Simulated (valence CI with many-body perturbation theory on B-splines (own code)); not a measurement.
**E1 transitions of Hs⁷⁵⁺**

Calculated by relativistic CI+MBPT: five valence electrons over a frozen Dirac-Fock core [Ar] 3d10, radial functions for each j: 11 s, 11 p, 10 d, 8 f, 5 g, 2 h, with the one-electron correlation potential Σ1, the two-electron term Σ2, the three-electron term Σ3, Breit, model QED; selected CI, second order for the rest, scaled by the run's own slope (own B-spline code, finite nucleus).

No measured spectrum was set against this ion. As an estimate, large intervals hold to a few tenths of a per cent, small ones and those within an open d or f shell to about a per cent. Among the levels kept, up to 2200 cm⁻¹ of a level comes from second order outside the variational space, and about a tenth of that is noise between levels of different J, which matters for small intervals.

Lines 1 to 50 of 578 in falling wavelength, among levels below 2049.9 eV, chosen from the strongest by gf and those to the six lowest levels. Wavelengths and rates use the calculated energies. Electric multipoles are in the length gauge with retardation, E1 and E2 with the static RPA response of the core. Weak lines are less certain than strong ones. Lines between different terms over intervals too small for the method are left out, as are lines whose strength nearly cancels. Where a level lies close to another of its J and parity, the split of strength between their lines is uncertain. The highest levels of a list are the least certain.

Levels are named by their leading jj configuration (3d3/2^4 stands for four electrons in 3d with j = 3/2), which in mixed levels can hold well under half, so a name can repeat and another be missing. Letters in brackets count levels of one name in rising energy.

```
λ vac (nm)                               Upper                               Lower   A (s⁻¹)  S (a.u.) with core polarisation  S without
     12.55          (4s^2 4p1/2^2 5p1/2) J=1/2             (4s^2 4p1/2^2 5s) J=1/2  4.38e+10                         8.55e-02   8.67e-02
     7.454          (4s 4p1/2^2 4d3/2^2) J=5/2          (4s^2 4p1/2 4d3/2^2) J=3/2  2.51e+10                         3.08e-02   3.24e-02
     7.368  (4s 4p1/2^2 4d3/2 4f7/2) J=9/2 [a]  (4s^2 4p1/2 4d3/2 4f7/2) J=7/2 [b]  1.47e+10                         2.91e-02   3.05e-02
     7.279      (4s 4p1/2^2 4d3/2 4f5/2) J=9/2  (4s^2 4p1/2 4d3/2 4f5/2) J=7/2 [b]  2.82e+10                         5.37e-02   5.63e-02
     7.082      (4s 4p1/2^2 4p3/2 4d3/2) J=7/2  (4s^2 4p1/2 4p3/2 4d3/2) J=5/2 [b]  2.65e+10                         3.71e-02   3.90e-02
     7.078  (4s 4p1/2 4p3/2^2 4d3/2) J=7/2 [a]  (4s^2 4p1/2 4d3/2 4f5/2) J=5/2 [b]  2.46e+10                         3.44e-02   3.61e-02
     7.028     (4s 4p1/2^2 4d3/2 4f7/2) J=11/2  (4s^2 4p1/2 4d3/2 4f7/2) J=9/2 [b]  4.15e+10                         8.53e-02   8.94e-02
     6.971      (4s 4p1/2^2 4d3/2 4d5/2) J=9/2  (4s^2 4p1/2 4p3/2 4f5/2) J=7/2 [b]  2.83e+10                         4.74e-02   4.97e-02
     6.964  (4s 4p1/2^2 4d3/2 4f7/2) J=7/2 [b]  (4s^2 4p1/2 4d3/2 4f7/2) J=7/2 [b]  2.08e+10                         2.78e-02   2.91e-02
     6.879      (4s 4p1/2 4p3/2^2 4d3/2) J=9/2          (4s^2 4p3/2^2 4d3/2) J=7/2  2.25e+10                         3.62e-02   3.80e-02
     6.821      (4s 4p1/2^2 4d3/2 4f7/2) J=3/2  (4s^2 4p1/2 4d3/2 4f7/2) J=5/2 [b]  4.21e+10                         2.64e-02   2.77e-02
     6.686      (4s 4p1/2^2 4p3/2 4f5/2) J=9/2  (4s^2 4p1/2 4d3/2 4d5/2) J=7/2 [b]  3.94e+10                         5.82e-02   6.11e-02
     6.593      (4s 4p1/2^2 4p3/2 4d5/2) J=9/2      (4s^2 4p1/2 4p3/2 4d5/2) J=9/2  2.88e+10                         4.08e-02   4.28e-02
     6.519     (4s 4p1/2^2 4p3/2 4f7/2) J=11/2     (4s^2 4p1/2 4p3/2 4f7/2) J=11/2  3.23e+10                         5.30e-02   5.56e-02
     6.465  (4s 4p1/2^2 4p3/2 4d5/2) J=7/2 [a]  (4s^2 4p1/2 4p3/2 4d5/2) J=5/2 [b]  2.45e+10                         2.62e-02   2.75e-02
     6.464          (4s 4p1/2^2 4p3/2^2) J=5/2          (4s^2 4p1/2 4p3/2^2) J=5/2  3.06e+10                         2.45e-02   2.57e-02
     6.450          (4s 4p1/2^2 4d5/2^2) J=9/2          (4s^2 4p1/2 4d5/2^2) J=9/2  3.41e+10                         4.51e-02   4.74e-02
     6.397  (4s 4p1/2^2 4p3/2 4f7/2) J=9/2 [a]  (4s^2 4p1/2 4p3/2 4f7/2) J=9/2 [b]  2.64e+10                         3.41e-02   3.57e-02
     6.360          (4s 4p1/2^2 4d5/2^2) J=9/2          (4s^2 4p1/2 4d5/2^2) J=7/2  5.44e+10                         6.91e-02   7.25e-02
     6.351  (4s 4p1/2^2 4p3/2 4f7/2) J=9/2 [a]  (4s^2 4p1/2 4p3/2 4f7/2) J=7/2 [b]  2.66e+10                         3.36e-02   3.52e-02
     6.312          (4s 4p1/2^2 4d3/2^2) J=3/2          (4s^2 4p1/2 4d3/2^2) J=5/2  6.62e+10                         3.29e-02   3.45e-02
     6.288  (4s 4p1/2^2 4d3/2 4f5/2) J=3/2 [a]  (4s^2 4p1/2 4d3/2 4f5/2) J=5/2 [a]  6.53e+10                         3.20e-02   3.36e-02
     6.287     (4s 4p1/2^2 4p3/2 4f7/2) J=11/2  (4s^2 4p1/2 4p3/2 4f7/2) J=9/2 [a]  6.10e+10                         8.98e-02   9.41e-02
     6.282          (4s 4p1/2^2 4d5/2^2) J=5/2          (4s^2 4p1/2 4d5/2^2) J=5/2  4.48e+10                         3.29e-02   3.45e-02
     6.273      (4s 4p1/2^2 4p3/2 4f5/2) J=9/2      (4s^2 4p1/2 4p3/2 4f5/2) J=9/2  3.84e+10                         4.67e-02   4.90e-02
     6.263      (4s 4p1/2^2 4p3/2 4d5/2) J=9/2  (4s^2 4p1/2 4p3/2 4d5/2) J=7/2 [a]  5.16e+10                         6.25e-02   6.57e-02
     6.241  (4s 4p1/2^2 4d3/2 4f7/2) J=5/2 [a]      (4s^2 4p1/2 4d3/2 4f7/2) J=3/2  3.92e+10                         2.82e-02   2.96e-02
     6.238  (4s 4p1/2^2 4p3/2 4f7/2) J=7/2 [a]  (4s^2 4p1/2 4p3/2 4f7/2) J=5/2 [a]  4.63e+10                         4.43e-02   4.65e-02
     6.236  (4s 4p1/2^2 4p3/2 4d5/2) J=5/2 [a]  (4s^2 4p1/2 4p3/2 4d5/2) J=5/2 [a]  4.04e+10                         2.90e-02   3.05e-02
     6.229          (4s 4p1/2^2 4d5/2^2) J=5/2          (4s^2 4p1/2 4d5/2^2) J=3/2  5.23e+10                         3.74e-02   3.93e-02
     6.213            (4s 4p1/2 4p3/2^3) J=5/2                (4s^2 4p3/2^3) J=3/2  4.92e+10                         3.49e-02   3.67e-02
     6.209  (4s 4p1/2^2 4p3/2 4f7/2) J=7/2 [a]  (4s^2 4p1/2 4p3/2 4f7/2) J=7/2 [a]  2.88e+10                         2.72e-02   2.86e-02
     6.208  (4s 4p1/2^2 4d3/2 4f5/2) J=5/2 [a]  (4s^2 4p1/2 4d3/2 4f5/2) J=5/2 [a]  4.00e+10                         2.83e-02   2.97e-02
     6.198  (4s 4p1/2^2 4p3/2 4f7/2) J=9/2 [a]  (4s^2 4p1/2 4p3/2 4f7/2) J=7/2 [a]  3.09e+10                         3.63e-02   3.81e-02
     6.193  (4s 4p1/2^2 4d3/2 4d5/2) J=5/2 [a]  (4s^2 4p1/2 4d3/2 4d5/2) J=5/2 [a]  3.46e+10                         2.44e-02   2.56e-02
     6.187  (4s 4p1/2^2 4d3/2 4d5/2) J=7/2 [a]  (4s^2 4p1/2 4d3/2 4d5/2) J=7/2 [a]  4.03e+10                         3.77e-02   3.95e-02
     6.185  (4s 4p1/2^2 4p3/2 4f5/2) J=7/2 [a]  (4s^2 4p1/2 4p3/2 4f5/2) J=7/2 [a]  3.58e+10                         3.34e-02   3.51e-02
     6.183  (4s 4p1/2^2 4p3/2 4d3/2) J=5/2 [a]  (4s^2 4p1/2 4p3/2 4d3/2) J=5/2 [a]  4.07e+10                         2.85e-02   2.99e-02
     6.183  (4s 4p1/2^2 4p3/2 4f5/2) J=7/2 [a]  (4s^2 4p1/2 4p3/2 4f5/2) J=5/2 [a]  2.55e+10                         2.38e-02   2.50e-02
     6.182      (4s 4p1/2^2 4p3/2 4f7/2) J=3/2  (4s^2 4p1/2 4p3/2 4f7/2) J=5/2 [b]  7.12e+10                         3.32e-02   3.48e-02
     6.177      (4s 4p1/2^2 4p3/2 4d3/2) J=7/2      (4s^2 4p1/2 4p3/2 4d3/2) J=7/2  4.24e+10                         3.95e-02   4.15e-02
     6.165  (4s 4p1/2^2 4d3/2 4f7/2) J=9/2 [a]  (4s^2 4p1/2 4d3/2 4f7/2) J=7/2 [a]  2.16e+10                         2.50e-02   2.62e-02
     6.157          (4s 4p1/2^2 4p3/2^2) J=5/2          (4s^2 4p1/2 4p3/2^2) J=3/2  4.64e+10                         3.21e-02   3.37e-02
     6.135  (4s 4p1/2^2 4p3/2 4d5/2) J=5/2 [a]  (4s^2 4p1/2 4p3/2 4d5/2) J=3/2 [a]  5.14e+10                         3.51e-02   3.69e-02
     6.126      (4s 4p1/2^2 4d3/2 4d5/2) J=9/2      (4s^2 4p1/2 4d3/2 4d5/2) J=9/2  4.35e+10                         4.94e-02   5.18e-02
     6.125          (4s 4p1/2^2 4d5/2^2) J=1/2          (4s^2 4p1/2 4d5/2^2) J=1/2  1.06e+11                         2.41e-02   2.53e-02
     6.119  (4s 4p1/2^2 4d3/2 4f7/2) J=5/2 [a]  (4s^2 4p1/2 4d3/2 4f7/2) J=5/2 [a]  3.49e+10                         2.37e-02   2.48e-02
     6.114  (4s 4p1/2 4p3/2^2 4d3/2) J=5/2 [c]          (4s^2 4p3/2^2 4d3/2) J=5/2  3.48e+10                         2.35e-02   2.47e-02
     6.108  (4s 4p1/2^2 4d3/2 4f7/2) J=9/2 [a]  (4s^2 4p1/2 4d3/2 4f7/2) J=9/2 [a]  4.85e+10                         5.46e-02   5.72e-02
     6.103  (4s 4p1/2^2 4d3/2 4f7/2) J=7/2 [a]  (4s^2 4p1/2 4d3/2 4f7/2) J=9/2 [a]  3.99e+10                         3.58e-02   3.76e-02
```

The calculation behind this needed 9.1 min of wall time on one thread of Arm Neoverse N1. The host was shared with other jobs, which can slow a run.
